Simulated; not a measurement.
One start relaxed at several levels (unnamed code in def2-TZVPD; correlated levels with the program's default frozen cores; PBE unrestricted, r2SCAN unrestricted, B3LYP (VWN5) unrestricted, PBE0 unrestricted, CCSD(T) unrestricted): [HSe]−, multiplicity 1.

```xyz
2

Se     0.0525    -0.0198    -0.6575
H     -0.0525     0.0198     0.6575
```
Charge -1, spin multiplicity 1.

CCSD(T) started from a stationary point reached with PBE0/def2-TZVPD. Bonds are judged by distance (1.2 times the sum of covalent radii, 1.32 for bridging hydrogen, 1.5 where pieces are held stiffly; atoms across a flat four-ring of two O, N, S or halogen bridges, and doubly bridged s-block atoms, are not joined).

```tsv
level	first stationary point	lowering from it (kcal/mol)	final structure	point group	Se–H bonds (Å)	lowest mode (cm⁻¹)	rough cost (core-s, shared machine)
PBE	minimum	0.0	same bonds	C∞v	1.487	2303	20
r2SCAN	minimum	0.0	same bonds	C∞v	1.472	2383	20
B3LYP (VWN5)	minimum	0.0	same bonds	C∞v	1.478	2340	20
PBE0	minimum	0.0	same bonds	C∞v	1.473	2393	30
CCSD(T)	minimum	0.0	same bonds	C∞v	1.477	2368	400 (from a pre-relaxed start)
```

No other multiplicity that converged ends lower.
PBE, r2SCAN, B3LYP (VWN5), PBE0: At the end point <S²> = 0.00.
CCSD(T): At the end point <S²> of the reference = 0.00.
